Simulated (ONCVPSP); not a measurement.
# Plane-wave convergence, ONCV potential for Ga (Z = 31)

- Element: Ga (Z = 31)
- Generator: ONCVPSP 4.0.1
- Type: optimised norm-conserving Vanderbilt (ONCV)
- Functional: BLYP
- Relativity: scalar-relativistic
- Frozen core: [Ar] 3d10
- Valence charge: 3
- Reference configuration: 4s1 (charge +2)
- Partial waves: 4s: rc 1.95 bohr, ncon 4, nbas 9, qcut 2.8 1/bohr, 2 projectors, debl 1.7 Ha; p scattering state at 0.03 Ha: rc 1.55 bohr, ncon 3, nbas 7, qcut 4.3 1/bohr, 2 projectors, debl 1.1 Ha
- Local potential: polynomial inside 1.15 bohr (lpopt 4, dvloc0 0 Ha)
- Core correction: Teter function, fcfact 2.75, rcfact 1.5

In the p channel the program set the typed energies aside and used 0.050, 1.150 Ha.

Q: For each optimised wave give the share of its norm inside rc, the residual kinetic energy above qcut (Ha) and the cutoffs (Ha) for errors of 10, 1, 0.1 and 0.01 mHa per electron.

A:

| wave | norm inside rc | residual KE | 10 mHa | 1 mHa | 0.1 mHa | 0.01 mHa |
| --- | --- | --- | --- | --- | --- | --- |
| 4s | 0.482 | 1.2e-02 | 4.2 | 36.9 | 61.6 | 79.1 |
| s projector 2 | 0.083 | 2.8e-02 | 5.0 | 13.3 | 38.5 | 62.4 |
| p projector 1 | 0.079 | 3.6e-04 | 2.8 | 7.9 | 15.3 | 45.1 |
| p projector 2 | 0.073 | 2.9e-03 | 5.6 | 33.7 | 92.6 | 161.5 |

The occupied waves need 37 Ha and 62 Ha for 1 and 0.1 mHa. Note: no bound ghost flagged; GHOST(+) flagged for s at 68.7 eV.

Cost: the ONCVPSP run behind this took 2.6 s (wall time) on one thread (processor not recorded).
